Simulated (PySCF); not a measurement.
Dipole moment of molecules with a metal or metalloid centre, at PBE and at CAM-B3LYP.

Values in D, from PySCF. Where two bases are given, the first is that of PBE. CAM-B3LYP is a level with its own limits.

```
system                                      basis   PBE  CAM-B3LYP  PBE − CAM-B3LYP
--------------------------------------  ---------  ----  ---------  ---------------
Ge(H)(Cl)(Vi)2 singlet                  def2-TZVP  2.40       2.51            -0.11
B(H)(OH)(OtBu) singlet                   def2-SVP  1.33       1.32             0.01
Si(F)(Br)(Et)2 singlet                   def2-SVP  2.38       2.51            -0.13
[SiH3][SiH2][SiH2][SiH2][SiH3] singlet   def2-SVP  0.10       0.13            -0.03
[SiH3]OCCO[SiH3] singlet                def2-TZVP  0.01       0.01             0.00
BCC[Si](C)(C)C singlet                   def2-SVP  0.68       0.53             0.14
C[Si](C)(C)[SiH2]c1cccs1 singlet         def2-SVP  0.95       0.87             0.09
N[SiH2][SiH2]O[SiH3] singlet            def2-TZVP  1.31       1.27             0.04
CC(=O)[SiH2][SiH2]C(C)=O singlet         def2-SVP  0.70       1.31            -0.61
BCCO[SiH3] singlet                      def2-TZVP  0.67       0.76            -0.09
O=C(O)[SiH2]B(O)O singlet               def2-TZVP  2.87       3.26            -0.39
B[SiH2][SiH2]c1cccs1 singlet             def2-SVP  1.10       1.15            -0.05
C=C[SiH2]Cl singlet                     def2-TZVP  1.64       1.73            -0.09
C[Si](C)(C)/C=C\Br singlet               def2-SVP  1.08       1.19            -0.11
```

Problem. What do these rows say about the size and sign of the difference from CAM-B3LYP?

Solution. The mean difference from CAM-B3LYP is -0.09 D (median -0.07) and the mean absolute one 0.13 D (median 0.09); PBE lies above in 4 and below in 10 of 14 cases. It is closest for [SiH3]OCCO[SiH3] singlet (0.00), B(H)(OH)(OtBu) singlet (0.01), [SiH3][SiH2][SiH2][SiH2][SiH3] singlet (-0.03) and furthest off for CC(=O)[SiH2][SiH2]C(C)=O singlet (-0.61), O=C(O)[SiH2]B(O)O singlet (-0.39), BCC[Si](C)(C)C singlet (0.14).
